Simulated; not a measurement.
Born–Oppenheimer molecular dynamics of FGe2H7 (10 atoms, charge 0, multiplicity 1). It starts at the highest image of a converged band. Of that band: Neighbouring images differ by up to 1.8 eV, so the band resolves the path poorly. A vibrational analysis at the climbing image gives one clearly imaginary mode, 1239i cm⁻¹: a first-order saddle point.

These are results of an electronic-structure code, RKS PBE-D4/def2-SVP, not measurements.

* ensemble: NVE (velocity Verlet)
* time step: 0.5 fs
* steps asked: 200
* starting velocities drawn for: 300 K
* seed: 5561

First frame:

```xyz
10
Properties=species:S:1:pos:R:3
Ge -0.408 0.039 -0.014
Ge -0.011 -0.025 2.728
H -1.167 -0.141 3.770
H 0.916 -1.254 2.865
H 0.745 1.302 2.958
F 1.389 0.176 0.261
H -0.680 1.438 -0.596
H -0.464 -1.352 -0.669
H -2.137 -0.109 0.409
H -1.364 -0.074 1.380
```

(1) How far do the bonds stretch over the last three quarters of this one trajectory? (Pairs bonded in most of those frames.)

Results:

(1) 
| bond | mean (Å) | spread (Å) | shortest | longest |
| --- | --- | --- | --- | --- |
| Ge1–Ge2 | 2.353 | 0.129 | 2.19 | 2.60 |
| Ge1–F6 | 1.790 | 0.037 | 1.73 | 1.84 |
| Ge1–H7 | 1.558 | 0.018 | 1.52 | 1.59 |
| Ge1–H8 | 1.559 | 0.021 | 1.52 | 1.60 |
| Ge2–H3 | 1.556 | 0.015 | 1.53 | 1.58 |
| Ge2–H4 | 1.549 | 0.012 | 1.53 | 1.57 |
| Ge2–H5 | 1.549 | 0.030 | 1.51 | 1.59 |
| H9–H10 | 0.773 | 0.033 | 0.72 | 0.82 |

Mean temperature of the second half: 2153 K. The conserved energy stayed within 0.13 meV per atom of its start (net change 0.085 meV per atom), so the integration is sound. The kinetic energy rose, since the run started high on the potential surface and went downhill. It ends in pieces (FGe2H5 + H2), so much of that is their flight and rotation, not heat. A run of 0.1 ps of so small a system gives no equilibrium averages. The orbitals stay closed-shell, which can raise the energy where a bond breaks towards radicals; this wasn't checked here.

Time of the run: 3.2 min on 4 threads of Arm Neoverse V1, on a shared host, peak memory 0.17 GiB.
